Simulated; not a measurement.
Bk LXVIII, 30 electrons, occupied as [Ar] 3d10 4s2. Calculated with a radial shooting solver on a logarithmic mesh with Libxc functionals: Dirac Kohn-Sham, PBE, spin-unpolarised, spherical densities, point nucleus.

Normalised radial functions P(r) = r R(r) (large component), r in bohr:

| r | 2p3/2 | 3p3/2 |
|---|---|---|
| 0.001875 | 0.0807 | 0.0454 |
| 0.002666 | 0.1502 | 0.0843 |
| 0.003791 | 0.2750 | 0.1539 |
| 0.00539 | 0.4923 | 0.2744 |
| 0.007665 | 0.8539 | 0.4727 |
| 0.0109 | 1.4162 | 0.7740 |
| 0.01537 | 2.1846 | 1.1657 |
| 0.02186 | 3.1189 | 1.5823 |
| 0.03108 | 3.9327 | 1.7757 |
| 0.0442 | 4.1655 | 1.3500 |
| 0.06284 | 3.4564 | 0.0192 |
| 0.08936 | 2.0401 | -1.8202 |
| 0.1271 | 0.7485 | -2.8981 |
| 0.1807 | 0.1412 | -2.3028 |
| 0.2569 | 0.0105 | -0.9213 |
| 0.3653 | 0.0002 | -0.1540 |
| 0.5152 | 0.0000 | -0.0085 |
| 0.7326 | 0.0000 | -0.0001 |

2p3/2: eigenvalue -23632 eV, 0 radial nodes, <r> = 0.0525 bohr, 90 % of the charge inside 0.0854 bohr. 3p3/2: eigenvalue -8972.4 eV, 1 radial node at r = 0.0631 bohr, <r> = 0.143 bohr, 90 % of the charge inside 0.213 bohr.

The run behind this took 0.07 s of wall time on one thread (processor not recorded).
